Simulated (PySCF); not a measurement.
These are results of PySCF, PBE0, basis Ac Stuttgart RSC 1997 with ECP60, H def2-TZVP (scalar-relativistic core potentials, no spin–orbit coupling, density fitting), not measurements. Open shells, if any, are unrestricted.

Task: What shape and geometry does isolated singlet AcH₂⁺ take (every ligand bound to Ac)?

Result: Formally Ac is in oxidation state +3, with 0 electrons left for the f, d and s shells; the Mulliken f population is 0.14. The lowest minimum found is a singlet of C2v symmetry with Ac–H 2.091 Å (×2); H–Ac–H 102.9°. Its harmonic wavenumbers are 455 (a1), 1518 (b2), 1554 (a1) cm⁻¹ and its dipole moment is 4.87 D about the centre of mass.

This need not be the most stable arrangement of these atoms. Spin–orbit coupling, left out here, can matter for elements this heavy.

Run time: the PySCF run behind this (3 atoms in its input) took 31 s on 4 threads (processor not recorded).
